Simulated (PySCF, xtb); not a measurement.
C2H12N2Si2, SMILES C[SiH2]CN[SiH2]N. The values are those of a single conformer.

Harmonic wavenumbers (cm⁻¹) from GFN2-xTB in xtb at its own minimum, in rising order: 28, 48, 73, 124, 137, 149, 160, 252, 303, 450, 468, 504, 512, 572, 618, 664, 699, 739, 748, 766, 773, 795, 819, 822, 834, 842, 922, 1139, 1145, 1266, 1370, 1377, 1483, 1485, 1493, 1533, 2185, 2204, 2231, 2266, 2843, 2973, 3027, 3030, 3044, 3457, 3481, 3516.

What does PBE-D3(BJ)/def2-SVP (PySCF) give at its own minimum? (An estimate is asked for; the answer gives what the named calculation found.)

23, 63, 90, 153, 176, 179, 252, 272, 334, 384, 425, 469, 570, 587, 622, 659, 693, 729, 764, 795, 824, 854, 858, 872, 908, 939, 944, 1108, 1153, 1211, 1218, 1351, 1382, 1387, 1391, 1482, 2110, 2121, 2131, 2146, 2903, 2974, 3010, 3071, 3078, 3497, 3528, 3601. Paired by order, the mean absolute difference is 48 cm⁻¹ and the zero-point energies are 86.3 and 86.2 kcal/mol.
